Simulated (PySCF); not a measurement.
aluminum atom (Al), doublet. Base run: CASSCF(3,4)/6-31G* (PySCF).

Here is a job for PySCF.
```python
from pyscf import gto, scf, mcscf
import numpy

mol = gto.M(
    atom='''
Al    0.000000    0.000000    0.000000
''',
    basis='6-31g*',
    charge=0,
    spin=1,
    verbose=4,
)

mf = scf.ROHF(mol)
mf.kernel()
mc = mcscf.CASSCF(mf, 4, 3)
mc.fix_spin_(ss=0.75)
mc.kernel()
occ = numpy.linalg.eigvalsh(mc.fcisolver.make_rdm1(mc.ci, mc.ncas, mc.nelecas))[::-1]
ss = mc.fcisolver.spin_square(mc.ci, mc.ncas, mc.nelecas)[0]
print('natural occupations', occ.round(4), ' <S^2>', round(ss, 4))
```

The base run was repeated with changes; each row names its change, and settings that it needs were set with it.

```json
[
 {"change": "base", "ΔE vs base (kcal/mol)": "0.000", "natural occupations": "1.91 1.00 0.04 0.04", "<S^2> of the state": "0.75"},
 {"change": "active space = 7 electrons, 5 orbitals", "ΔE vs base (kcal/mol)": "___", "natural occupations": "___", "<S^2> of the state": "0.75"},
 {"change": "active space = 9 electrons, 9 orbitals", "ΔE vs base (kcal/mol)": "___", "natural occupations": "___", "<S^2> of the state": "0.75"},
 {"change": "active space = 7 electrons, 7 orbitals", "ΔE vs base (kcal/mol)": "-3.78", "natural occupations": "2.00 2.00 1.91 1.00 0.04 0.04 0.01", "<S^2> of the state": "0.75"},
 {"change": "active space = 3 electrons, 5 orbitals", "ΔE vs base (kcal/mol)": "-3.55", "natural occupations": "1.91 1.00 0.04 0.04 0.01", "<S^2> of the state": "0.75"},
 {"change": "state_average = 2 states", "ΔE vs base (kcal/mol)": "2.01", "natural occupations": "-", "<S^2> of the state": "-"},
 {"change": "orbitals = fixed (CASCI); correction = SC-NEVPT2", "ΔE vs base (kcal/mol)": "___", "natural occupations": "___", "<S^2> of the state": "0.75"},
 {"change": "solver = newton", "ΔE vs base (kcal/mol)": "0.000", "natural occupations": "1.91 1.00 0.04 0.04", "<S^2> of the state": "0.75"},
 {"change": "fix_spin_ = off", "ΔE vs base (kcal/mol)": "0.000", "natural occupations": "1.91 1.00 0.04 0.04", "<S^2> of the state": "0.75"},
 {"change": "correction = SC-NEVPT2", "ΔE vs base (kcal/mol)": "-13.02", "natural occupations": "1.91 1.00 0.04 0.04", "<S^2> of the state": "0.75"},
 {"change": "conv_tol = 1e-5", "ΔE vs base (kcal/mol)": "0.000", "natural occupations": "1.91 1.00 0.04 0.04", "<S^2> of the state": "0.75"}
]
```

Task: Complete the blanks.

Result: 
- active space = 7 electrons, 5 orbitals, ΔE vs base (kcal/mol): 6.84
- active space = 7 electrons, 5 orbitals, natural occupations: 2.00 2.00 1.95 1.00 0.05
- active space = 9 electrons, 9 orbitals, ΔE vs base (kcal/mol): -6.24
- active space = 9 electrons, 9 orbitals, natural occupations: 2.00 2.00 2.00 1.91 1.00 0.04 0.04 0.01 0.00
- orbitals = fixed (CASCI); correction = SC-NEVPT2, ΔE vs base (kcal/mol): -10.40
- orbitals = fixed (CASCI); correction = SC-NEVPT2, natural occupations: 1.96 1.00 0.02 0.02

Active orbitals are taken around the Fermi level unless the row says otherwise; CASSCF can end in different local minima, and two programs can end on different orbitals. State-averaged rows give the lowest state.

Open shells are given as the SCF converged; they aren't shown to be the lowest states, and a large step between rows can be another state.
